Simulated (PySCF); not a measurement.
**No⁷⁴⁺ (nobelium, charge +74) across methods**

[Ar] 3d10, closed-shell 1S. Calculation: PySCF 2.14, in an uncontracted even-tempered set (16 s from 25 bohr⁻², ratio 2.5; 10 p from 33 bohr⁻², ratio 2.5; 7 d from 33 bohr⁻², ratio 2.5; 4 f from 130 bohr⁻², ratio 2.7; 3 g from 200 bohr⁻², ratio 2.7); the non-relativistic Hamiltonian (point nucleus).

```json
{"method": "PBE", "E (hartree)": "-27543.62", "mean ε 3s (eV)": "-10415.9", "mean ε 3p (eV)": "-10128.6", "mean ε 3d (eV)": "-9609.3", "Σ⟨r²⟩ (bohr²)": "0.3839", "⟨S²⟩": "0.000"}
{"method": "UHF", "E (hartree)": "-27544.26771", "mean ε 3s (eV)": "-10560.4", "mean ε 3p (eV)": "-10255.6", "mean ε 3d (eV)": "-9713.9", "Σ⟨r²⟩ (bohr²)": "0.3836", "⟨S²⟩": "0.000"}
{"method": "r2SCAN", "E (hartree)": "-27545.15", "mean ε 3s (eV)": "-10439.0", "mean ε 3p (eV)": "-10146.4", "mean ε 3d (eV)": "-9619.5", "Σ⟨r²⟩ (bohr²)": "0.3837", "⟨S²⟩": "0.000"}
{"method": "M06", "E (hartree)": "-27544.47", "mean ε 3s (eV)": "-10463.6", "mean ε 3p (eV)": "-10168.5", "mean ε 3d (eV)": "-9640.6", "Σ⟨r²⟩ (bohr²)": "0.3836", "⟨S²⟩": "0.000"}
{"method": "MN15", "E (hartree)": "-27548.10", "mean ε 3s (eV)": "-10371.6", "mean ε 3p (eV)": "-10111.6", "mean ε 3d (eV)": "-9608.0", "Σ⟨r²⟩ (bohr²)": "0.3845", "⟨S²⟩": "0.000"}
{"method": "LDA", "E (hartree)": "-27531.45", "mean ε 3s (eV)": "-10411.3", "mean ε 3p (eV)": "-10125.8", "mean ε 3d (eV)": "-9607.8", "Σ⟨r²⟩ (bohr²)": "0.3840", "⟨S²⟩": "0.000"}
```

Question: Estimate the same row for PBE0.

Answer: E (hartree) = -27544.20; mean ε 3s (eV) = -10452.6; mean ε 3p (eV) = -10161.0; mean ε 3d (eV) = -9636.0; Σ⟨r²⟩ (bohr²) = 0.3838; ⟨S²⟩ = 0.000.

A non-relativistic calculation at this Z misses sizeable relativistic shifts. Spin-orbit coupling, which splits the p, d and f shells strongly at this Z, is absent.
